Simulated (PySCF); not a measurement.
Isomers of C4H14GeOSi, from PBE0-D3(BJ)/def2-SVP geometry optimisation, gas phase in PySCF. One conformer each, no zero-point energy, no frequencies.

Question: Which isomer lies lower at this level?
A. GeH2Me(OSiMe3) (`[H][Ge]([H])([CH3])[O][Si](C)(C)C`): A = 2559, B = 718.0, C = 691.2 MHz, dipole 0.65 D
B. `[CH3:1][C:2]([CH3:3])([CH3:4])[SiH2:5][O:6][GeH3:7]` with C2–Si5–O6–Ge7 -84°: A = 2947, B = 643.4, C = 612.9 MHz, dipole 1.20 D

Answer: A. That is `[H][Ge]([H])([CH3])[O][Si](C)(C)C` (GeH2Me(OSiMe3)), 29.9 kcal/mol below the other.

| SMILES | mapped SMILES | E (Eh) | relative (kcal/mol) | relative (kJ/mol) | dipole (D) |
| --- | --- | --- | --- | --- | --- |
| [H][Ge]([H])([CH3])[O][Si](C)(C)C | – | -2601.50331 | 0.0 | 0.0 | 0.65 |
| CC(C)(C)[SiH2][O][GeH3] | [CH3:1][C:2]([CH3:3])([CH3:4])[SiH2:5][O:6][GeH3:7] | -2601.45571 | 29.9 | 125.0 | 1.20 |

Of two timed runs behind this (PBE0-D3(BJ)/def2-SVP geometry optimisation; inputs of 21 atoms), the shorter took 2.6 min of wall time and the longer 6.8 min, on 1 to 2 threads of Intel Xeon at 2.6 GHz (where recorded). Some hosts were shared, so the times are rough.
